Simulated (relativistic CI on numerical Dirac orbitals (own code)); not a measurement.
Magnetism of No³⁺, 5f13, in a crystal field

Calculated by Dirac-Coulomb-Breit CI, separate exchange-only KLI orbitals for each configuration, a model potential for QED, valence Slater integrals scaled by 0.7, one configuration in a parametric crystal field (own radial code).

Field parameters in Wybourne normalisation; cubic f-shell fields have B⁴₄ = √(5/14) B⁴₀ and B⁶₄ = −√(7/2) B⁶₀. The field is a parameter set, without covalency.

S is read from ⟨S²⟩ = S(S + 1).

Powder χT (cm³ K mol⁻¹) by Van Vleck's formula, with temperature-independent terms:

```tsv
Field	2 K	5 K	10 K	20 K	50 K	100 K	200 K	300 K
C2v, B20 = -1040, B22 = 160, B40 = 2240, B42 = -410, B44 = -1420, B60 = 1140, B62 = -60, B64 = -350, B66 = -1570 cm⁻¹	1.46	1.46	1.47	1.49	1.55	1.65	1.85	2.02
D3d, B20 = -140, B40 = 420, B43 = 520, B60 = -1160, B63 = -80, B66 = 430 cm⁻¹	1.35	1.38	1.43	1.52	1.74	2	2.31	2.44
D3h, B20 = -660, B40 = -2150, B60 = -1530, B66 = -640 cm⁻¹	0.857	0.889	0.943	1.05	1.37	1.77	2.15	2.31
Oh, B40 = -1330, B60 = -1290 cm⁻¹	0.923	0.965	1.04	1.18	1.53	1.82	2.08	2.22
Oh, B40 = -1370, B60 = -920 cm⁻¹	1.18	1.31	1.52	1.86	2.13	2.17	2.26	2.34
Oh, B40 = -2560, B60 = 1140 cm⁻¹	1.14	1.15	1.16	1.18	1.23	1.32	1.51	1.7
```

For Oh, B40 = -2560, B60 = 1140 cm⁻¹: what effective moment follows at 300 K?

μ_eff = √(8χT) = 3.69 μB. The LS value g√(J(J + 1)) of the free ion's ²F°7/2 level is 4.54 μB.
